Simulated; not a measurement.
Reaction (SMILES): O=[SiH] (HSiO) → O=[SiH-] (an electron is taken up)

Wanted: adiabatic electron affinity (0 K, with zero-point energies), in eV. Positive where the reaction releases energy. Conventions: open shells spin-unrestricted; non-relativistic; no dispersion term unless named; no spin-orbit coupling. Ab initio and DFT rows: single points at B3LYP-D3(BJ) geometries, with unscaled harmonic terms from B3LYP/6-31G* at its own minima. Anions need diffuse functions, which STO-3G, LANL2DZ, def2-SVP, cc-pVDZ and Pople sets without + lack. The Hartree-Fock reference of O=[SiH-] is unstable towards a lower, spin-broken solution.

```csv
species,coefficient,"E at HF/STO-3G, Eh","E at wB97X-V/def2-TZVPD, Eh","zero-point energy, kcal/mol"
O=[SiH] (HSiO),+1,-359.92822,-365.23082,5.25
O=[SiH-],-1,-359.73315,-365.30194,4.82
```

 1 Eh = 27.2114 eV and 1 eV = 23.0605 kcal/mol.

Problem. Compute it at each level from the table.

Solution. 
- HF/STO-3G: the sum of coefficient times E is -0.19507 Eh, or -5.308 eV; the thermal terms add 0.019. Result: -5.29 eV.
- wB97X-V/def2-TZVPD: the sum of coefficient times E is 0.07112 Eh, or 1.935 eV; the thermal terms add 0.019. Result: 1.95 eV.
